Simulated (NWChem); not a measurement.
```tsv
	SMILES	formula	geometry optimised at
A	F/C=C\C[SiH3]	C3H7FSi	PBE0/def2-SVP
B	C(CN[SiH3])#C	C3H7NSi	PBE0/def2-SVP
C	[NH2][Cr](=[O])(=[O])[F]	CrNH2O2F	PBE0/def2-SVP
D	[NH2][GeH3]	GeNH5	PBE-D3(BJ)/def2-SVP
```

Task: Rank by dipole moment, lowest first, as NWChem gives it at PBE0/3-21G. Flexible species stand in one conformer each, which need not be the lowest.

Result: B (0.82 D), A (1.24 D), D (1.66 D), C (3.84 D)
